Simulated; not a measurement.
Computed with an electronic-structure code on PBE0-D4/def2-TZVP structures; ΔE is electronic, products minus reactants. CBS: MP2 limit from def2 TZ/QZ plus the TZ coupled-cluster correction, frozen cores. This one scheme is used for every species. Functionals use def2-TZVPP. Each species was taken in one conformer, which may not be the lowest. Close contacts that the SMILES don't draw, and that count in the energies: Cl···Al 2.60 Å in `[CH3][Al]([OH])[CH2]Cl`.

Reaction (ligand exchange at the Al–C bond): `[CH3][Al]([OH])[CH2]Cl` + CH₃OH → `C[O][Al]([OH])[CH2]Cl` + CH₄

`[CH3][Al]([OH])[CH2]Cl`:

Cartesian coordinates in Å:
```
C -0.571 -1.237 -1.062
Al -0.067 -0.097 0.430
O -0.706 -0.253 1.998
C 1.264 1.320 0.267
Cl -0.098 2.365 -0.402
H -1.655 -1.370 -1.123
H -0.233 -0.822 -2.014
H -0.132 -2.235 -0.962
H -1.459 -0.801 2.209
H 1.623 1.827 1.159
H 2.035 1.303 -0.501
```

CH₃OH:

Cartesian coordinates in Å:
```
C -0.249 0.220 0.129
O 0.907 -0.586 0.151
H -0.360 0.647 1.126
H -1.155 -0.355 -0.099
H -0.168 1.047 -0.588
H 1.025 -0.974 -0.718
```

`C[O][Al]([OH])[CH2]Cl`:

```xyz
12

C     1.722   -1.084   -0.375
O     0.745   -0.873    0.602
Al   -0.657    0.048    0.711
O    -1.479    0.169    2.181
C    -1.370    1.021   -0.819
Cl   -0.119    2.336   -0.912
H     1.530   -0.517   -1.294
H     1.772   -2.147   -0.633
H     2.703   -0.782    0.005
H    -1.149   -0.209    2.994
H    -2.330    1.514   -0.671
H    -1.369    0.523   -1.788
```

CH₄:

Cartesian coordinates in Å:
```
C 0.000 0.000 0.000
H -0.797 0.409 0.620
H -0.090 0.392 -1.013
H -0.079 -1.087 -0.023
H 0.966 0.285 0.415
```

CCSD(T)/CBS gives -134.7 kJ/mol.

(1) Another level gave -141.8 kJ/mol. Which?
A. SCS-MP2/def2-TZVPP
B. ωB97X-V/def2-TZVPP
C. HF/def2-TZVPP
D. PBE0/def2-TZVPP

Largest T1 diagnostic among the species: 0.012.

Answers

(1) A. SCS-MP2/def2-TZVPP -141.8, ωB97X-V -135.3, PBE0 -126.8, HF/def2-TZVPP -149.5 kJ/mol.

In def2-TZVPP, CCSD(T) changes the Hartree–Fock value by +13.2 kJ/mol (the triples alone add +2.1 kJ/mol) and MP2 changes it by +10.3 kJ/mol.

CCSD(T)/CBS has its own doubt, a few kJ/mol and more with outer-core shells, so smaller differences from it don't rank the levels.

Wall-clock times of runs on species here (5 to 12 atoms): PBE0-D4/def2-TZVPP single point (4 runs), 0.25 to 3.6 s each on 2 to 4 threads, plus one NVIDIA H100 GPU for one of the runs; wB97X-V/def2-TZVPP single point (4 runs), 0.75 to 6 s each on 2 to 4 threads, plus one NVIDIA H100 GPU for one of the runs; PBE0-D4/def2-TZVP vibrational analysis (2 runs), 1.7 to 29 s each on 2 threads; PBE0-D4/def2-TZVP relaxation (4 runs), 0.85 to 46 s each on 2 to 4 threads, plus one NVIDIA H100 GPU for one of the runs. They ran on AMD EPYC 7R13 or Intel Xeon Platinum 8488C (where recorded). Some hosts and some GPUs were shared, so the times are rough. The program was a development build.
